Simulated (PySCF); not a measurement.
Al(H)3(NH3) (AlH6N), SMILES N.[AlH3] (of its parts, which are bonded in the computed structure), neutral, multiplicity 1. Coordinates come from a PBE0-D3(BJ)/def2-TZVP optimisation.

TDA-PBE0/def2-SVPD (PySCF 2.14.0) puts the lowest singlet excitations at 5.82, 5.82, 7.33, 7.33, 7.47, 7.75 eV.

What are the lowest excitation roots from ADC(2)/aug-cc-pVDZ run with PySCF? (An estimate is asked for; the answer gives what the named calculation found.)

6.56, 6.56, 7.71, 7.79, 7.79, 8.01 eV. S1 differs by 0.74 eV (second minus first; roots are paired by order, and the bases may differ).
